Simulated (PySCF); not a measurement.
Vertical excitations of a molecule C3H5NOSi from TDDFT-CAM-B3LYP/def2-SVPD run with PySCF 2.14.0, as energy in eV (oscillator strength): 3.26 (0.000), 6.57 (0.001), 6.86 (0.067), 6.91 (0.001), 7.45 (0.001), 7.67 (0.073), 7.68 (0.019), 7.90 (0.002), 7.92 (0.033), 8.07 (0.021). Lowest triplet (TDA): 2.58 eV. Coordinates come from a B3LYP-D3(BJ)/def2-SVP optimisation. Other conformers were not sampled.

**Question.** Identify the compound among the candidates.
(A) O=C1C=NC[SiH2]1
(B) C=CC1=N[SiH2]O1
(C) N#CC[SiH2]C=O
(D) O=C1CN=C[SiH2]1

**Answer.** C, N#CC[SiH2]C=O
